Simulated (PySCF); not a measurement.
bromotrifluoromethane (CBrF₃), SMILES FC(F)(F)Br.

Geometry: B3LYP-D3(BJ)/def2-SVP.

Two levels are set side by side: TDA-PBE/def2-SVPD (PySCF) and TDA-LC-ωPBE/def2-SVPD (PySCF). Vertical, same geometry. The lowest singlet is HOMO→LUMO 99 % with PBE and HOMO→LUMO 89 % with the other functional; states are paired by order. Differences are taken from unrounded values.

```csv
quantity,TDA-LC-ωPBE,TDA-PBE,TDA-PBE minus TDA-LC-ωPBE
lowest singlet excitation (eV),6.32,6.00,-0.32
lowest triplet excitation (TDA) (eV),5.41,5.21,-0.20
first bright state (f over 0.05) (eV),9.34,8.02,-1.32
its oscillator strength,0.15,0.09,-0.06
```

Functionals without exact exchange tend to place singlet excitations lower, as here. Differences between two approximate levels are no errors against the true value.

Rough cost on one machine, each run with all the roots and properties that it gave: TDA-LC-ωPBE against TDA-PBE about 3 times.
